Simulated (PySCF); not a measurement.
## AcH₃, singlet: data card

All numbers come from PBE0 in PySCF with Ac Stuttgart RSC 1997 with ECP60, H def2-TZVP; scalar-relativistic core potentials, no spin–orbit coupling; density-fitted integrals.

The structure is a minimum.

```xyz
4
charge 0 multiplicity 1, angstrom
Ac    0.0000    0.0000   -0.0109
H     2.0125    0.0000    0.8205
H    -1.0063    1.7429    0.8205
H    -1.0062   -1.7429    0.8205
```

```
Point group                                                                   : C3v
Bond lengths                                                                  : Ac–H 2.178 Å (×3)
Bond angles                                                                   : H–Ac–H 106.3° (×3)
Dipole moment                                                                 : 5.88 D
Principal quadrupole moments (Buckingham, traceless) about the centre of mass : -6.27, -6.27, 12.54 D Å
Entropy at 298.15 K and 1 bar                                                 : 255.2 J/(mol K)
Heat capacity Cp at 298.15 K                                                  : 52.3 J/(mol K)
Principal polarisabilities                                                    : 55.2, 76.3, 76.3 bohr³
Lowest empty level                                                            : -1.84 eV
Highest occupied level                                                        : -6.50 eV
Zero-point energy                                                             : 32.1 kJ/mol
Rotational constants                                                          : 2.059, 2.059, 1.377 cm⁻¹
Rotational symmetry number                                                    : 3
Enthalpy at 298.15 K above 0 K                                                : 12.22 kJ/mol
```

Harmonic modes (masses in u: Ac 227.028, H 1.008):
| symmetry | ω (cm⁻¹) | IR (km/mol, summed over degenerate members) |
| --- | --- | --- |
| a1 | 343 | 362 |
| e | 479 | 173 |
| e | 1332 | 1878 |
| a1 | 1395 | 209 |

In C3v the vibrations span 2a1 + 2e.

Charges (e):
| atom | Mulliken | Löwdin | polar tensor | Mayer order to Ac1 |
| --- | --- | --- | --- | --- |
| Ac1 | 0.63 | 0.63 | 1.63 | – |
| H2,3,4 | -0.21 | -0.21 | -0.54 | 0.95 |

Mulliken populations on Ac1 (electrons outside its core potential): s 4.72, p 12.18, d 11.31, f 0.16.

Formally Ac is in oxidation state +3, with 0 electrons left for the f, d and s shells; the Mulliken f population is 0.16.

This need not be the most stable arrangement of these atoms. Spin–orbit coupling, left out here, can matter for elements this heavy.

The final relaxation and frequency run took about 90 core-seconds on a shared host.
